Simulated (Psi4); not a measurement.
C$_{4}$H$_{5}$ (SMILES [CH]1C=CC1), doublet, geometry from GFN2-xTB. Base run: PBE0/STO-3G (Psi4).

Here is a job for Psi4.
```
memory 2 GB

molecule {
0 2
  C    -0.00321860   -0.72310986    0.74098122
  C    -0.14926074    0.65486258    0.76135888
  C     0.14871370   -0.77776372   -0.63542029
  C     0.00323715    0.72727827   -0.74525266
  H    -0.00656200   -1.47425761    1.51069329
  H    -0.30703081    1.39951873    1.51456422
  H     0.30636277   -1.54960601   -1.36076760
  H     0.88393419    1.26012121   -1.10389175
  H    -0.87353323    1.07662001   -1.29060109
}

set basis sto-3g
set reference uks

energy('pbe0')
print_variables()
```

Variants of this job, named by their change:

```json
[
 {"change": "base", "ΔE vs base (eV)": "0.00", "point group used": "c1", "SCF cycles": "9"},
 {"change": "molecule keys = no_reorient", "ΔE vs base (eV)": "0.00", "point group used": "c1", "SCF cycles": "9"},
 {"change": "molecule keys = symmetry c1", "ΔE vs base (eV)": "0.00", "point group used": "c1", "SCF cycles": "9"},
 {"change": "molecule keys = symmetry c1, no_reorient, no_com", "ΔE vs base (eV)": "0.00", "point group used": "c1", "SCF cycles": "9"},
 {"change": "jitter_ang = 0.002", "ΔE vs base (eV)": "0.00", "point group used": "c1", "SCF cycles": "10"}
]
```

Open shells are given as the SCF converged; they aren't shown to be the lowest states, and a large step between rows can be another state.
